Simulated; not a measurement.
The same ligand exchange along the group F, Cl, Br, I.

Calculated with an electronic-structure code (gas phase, PBE0-D4/def2-TZVP geometries, no zero-point term in ΔE). CCSD(T)/CBS is the MP2 limit (def2-TZVPP, def2-QZVPP) plus CCSD(T) − MP2 in def2-TZVPP, frozen cores. This one scheme is used for every species. DFT in def2-TZVPP. def2 core potentials past Kr. For Br, I outer-core shells are correlated without core-valence functions, which leaves a few kJ/mol of doubt a bond. Scalar relativity is left out up to krypton. Each species was taken in one conformer, which may not be the lowest.

| reaction | ωB97M-V (kJ/mol) | PBE-D4 (kJ/mol) | B2PLYP (kJ/mol) | MP2/CBS(def2) (kJ/mol) | CCSD(T)/CBS(def2) (kJ/mol) |
| --- | --- | --- | --- | --- | --- |
| `F[SiH2][SiH3]` + `C=NCO` → `C=NCO[SiH3]` + `F[SiH3]` | -99 | -72 | -101 | -106 | -97 |
| `[SiH3][SiH2]Cl` + `C=NCO` → `C=NCO[SiH3]` + `[SiH3]Cl` | -93 | -67 | -95 | -98 | -89 |
| `[SiH3][SiH2]Br` + `C=NCO` → `C=NCO[SiH3]` + `[SiH3]Br` | -90 | -65 | -92 | -94 | -87 |
| `[SiH3][SiH2]I` + `C=NCO` → `C=NCO[SiH3]` + `[SiH3]I` | -87 | -62 | -89 | -89 | -83 |

Largest T1 diagnostic: 0.012, for `F[SiH2][SiH3]`.

Wall-clock times of runs on species here (5 to 12 atoms): PBE-D4/def2-TZVPP single point (10 runs), 0.65 to 3.2 s each; PBE0-D4/def2-TZVP vibrational analysis (9 runs), 7.5 s to 2.9 min each. They ran on 2 to 4 threads of Arm Neoverse V1 or Arm Neoverse V2 (where recorded). Some hosts were shared, so the times are rough. The program was a development build.
